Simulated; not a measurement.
Pu III, 92 electrons, occupied as [Rn] 5f5.5 7s0.5 (fractional occupations, a model configuration). Method: scalar-relativistic Kohn-Sham, r2SCAN, spin-polarised, spherical densities, finite nucleus; open shells are filled with parallel spins first (spin-orbit coupling, left out, can overturn this in heavy ions); meta-GGA in the generalised Kohn-Sham scheme; Fermi nuclear charge, rms radius 5.8948 fm; computed with a radial shooting solver on a logarithmic mesh with Libxc functionals.

Normalised radial functions P(r) = r R(r), r in bohr:

```
   r/bohr * 5d down, o 6s up, + 7s up (the largest magnitude, 1.21, reaches the edge; | marks zero, & curves that meet)
  0.00301                             *+ o
 0.004826                             *+ o
 0.007737                             *+ o
   0.0124                             &o
  0.01989                           o+|*
  0.03188                         o + |   *
  0.05111                           o+|       *
  0.08194                             | +  o     *
   0.1314                             | + o*
   0.2106                 *   o    +  |
   0.3376                  *         o+
   0.5413                             |    +       o    *
   0.8678                    o    +   |                          *
    1.391       o                +    |         *
     2.23                    o        |*       +
    3.576                            o*             +
    5.733                             &    +
    9.191                             &
```

5d down: eigenvalue -121.50 eV, 2 radial nodes at r = 0.152, 0.412 bohr, <r> = 0.841 bohr, 90 % of the charge inside 1.22 bohr. 6s up: eigenvalue -67.084 eV, 5 radial nodes at r = 0.0148, 0.0611, 0.157, 0.345, 0.749 bohr, <r> = 1.41 bohr, 90 % of the charge inside 2.00 bohr. 7s up: eigenvalue -15.480 eV, 6 radial nodes at r = 0.0148, 0.0611, 0.157, 0.343, 0.727, 1.66 bohr, <r> = 3.43 bohr, 90 % of the charge inside 4.88 bohr.

Time and hardware: the calculation behind this took 0.26 s of wall time on one thread (processor not recorded).
